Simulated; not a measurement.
The numbers below are computed, except where a source is named.
Am77+, configuration [Ar] (the NIST ground configuration). Code: a radial shooting solver on a logarithmic mesh with Libxc functionals. Model: non-relativistic Kohn-Sham, PBE, spin-polarised, spherical densities, point nucleus; relativity is left out, which matters for an element this heavy.

Normalised radial functions P(r) = r R(r), r in bohr:

r	2p	3p
0.001745	0.0465	0.0259
0.001952	0.0576	0.0320
0.002165	0.0702	0.0391
0.002422	0.0868	0.0483
0.002688	0.1055	0.0587
0.003006	0.1300	0.0723
0.003336	0.1576	0.0876
0.003731	0.1935	0.1075
0.004173	0.2371	0.1317
0.00463	0.2856	0.1586
0.005179	0.3482	0.1932
0.005747	0.4174	0.2315
0.006428	0.5057	0.2801
0.007132	0.6023	0.3333
0.007978	0.7241	0.4001
0.008852	0.8557	0.4719
0.009901	1.0191	0.5606
0.01107	1.2067	0.6618
0.01229	1.4037	0.7670
0.01374	1.6406	0.8919
0.01525	1.8829	1.0174
0.01706	2.1655	1.1604
0.01893	2.4444	1.2969
0.02117	2.7560	1.4420
0.02349	3.0479	1.5681
0.02628	3.3535	1.6844
0.02939	3.6354	1.7680
0.03261	3.8609	1.8031
0.03648	4.0473	1.7796
0.04047	4.1521	1.6869
0.04527	4.1760	1.4969
0.05023	4.1051	1.2274
0.05618	3.9234	0.8336
0.06234	3.6593	0.3769
0.06973	3.2842	-0.1958
0.07799	2.8372	-0.8208
0.08654	2.3845	-1.4084
0.0968	1.8897	-1.9972
0.1074	1.4532	-2.4528
0.1201	1.0356	-2.7944
0.1333	0.7136	-2.9393
0.1491	0.4458	-2.8951
0.1654	0.2682	-2.6803
0.1851	0.1423	-2.3023
0.207	0.0684	-1.8350
0.2297	0.0314	-1.3842
0.2569	0.0120	-0.9406
0.285	0.0044	-0.6043
0.3188	0.0013	-0.3398
0.3538	0.0003	-0.1799
0.3957	0.0001	-0.0804
0.4391	0.0000	-0.0336
0.4911	0.0000	-0.0113

2p: eigenvalue -24668 eV, 0 radial nodes, <r> = 0.0555 bohr, 90 % of the charge inside 0.0892 bohr. 3p: eigenvalue -10128.6 eV, 1 radial node at r = 0.0672 bohr, <r> = 0.145 bohr, 90 % of the charge inside 0.214 bohr.

Cost: the calculation behind this took 0.18 s on one thread (processor not recorded).
